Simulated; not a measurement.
Results of a calculation; reference values are marked as such.
The berkelium ion Bk+, 96 electrons, occupied as [Rn] 5f9 7s1. Code: a radial shooting solver on a logarithmic mesh with Libxc functionals. Model: scalar-relativistic Kohn-Sham, PBE, spin-unpolarised, spherical densities, point nucleus.

Local quantities along the radius. ELF = 1/(1 + alpha^2) is the electron localisation function; alpha = (tau - tau_W)/tau_unif compares the Pauli kinetic energy density with that of the uniform gas; 4 pi r^2 rho is in e/bohr; r v_xc is r times the local exchange-correlation potential (hartree bohr). tau is taken from the large components.

r (bohr),ELF,alpha,4 pi r^2 rho,r v_xc
0.0009955,1.000,0.01976,29.63,-0.1793
0.001382,0.999,0.02416,43.56,-0.2087
0.001918,0.999,0.03118,62.14,-0.2470
0.002663,0.998,0.04322,85.02,-0.2940
0.003697,0.996,0.06581,109.9,-0.3476
0.005173,0.987,0.1148,131.9,-0.4049
0.007181,0.950,0.2287,142.5,-0.4559
0.009969,0.789,0.5171,138.0,-0.4940
0.01384,0.450,1.105,126.1,-0.5189
0.01921,0.344,1.380,129.4,-0.5623
0.02667,0.576,0.8582,162.2,-0.7065
0.03702,0.747,0.5825,193.0,-0.8513
0.05139,0.580,0.8508,175.8,-0.8978
0.07134,0.351,1.359,153.7,-0.9156
0.09904,0.627,0.7721,183.5,-1.154
0.1375,0.625,0.7739,165.6,-1.236
0.1908,0.317,1.467,118.8,-1.160
0.2671,0.680,0.6857,139.1,-1.486
0.3707,0.560,0.8872,91.52,-1.412
0.5146,0.340,1.394,48.65,-1.236
0.7144,0.636,0.7564,42.49,-1.413
0.9918,0.440,1.129,24.58,-1.291
1.377,0.491,1.019,13.74,-1.228
1.911,0.466,1.071,6.129,-1.067
2.653,0.160,2.290,1.738,-0.7821
3.683,0.103,2.958,0.4978,-0.6121
5.113,0.280,1.604,0.1333,-0.4658
7.097,0.265,1.665,0.01520,-0.3319
9.853,0.025,6.205,0.0004198,-0.1220

On this mesh the ELF has minima near r = 0.019, 0.071, 0.19, 0.44, 1.2, 3.1 bohr, which separate the shells, and maxima near 0.037 (0.75), 0.12 (0.70), 0.31 (0.71), 0.71 (0.64), 1.6 (0.53), 6.0 (0.33).

The calculation behind this took 0.29 s of wall time on one thread of Arm Neoverse N1. The host was shared with other jobs.
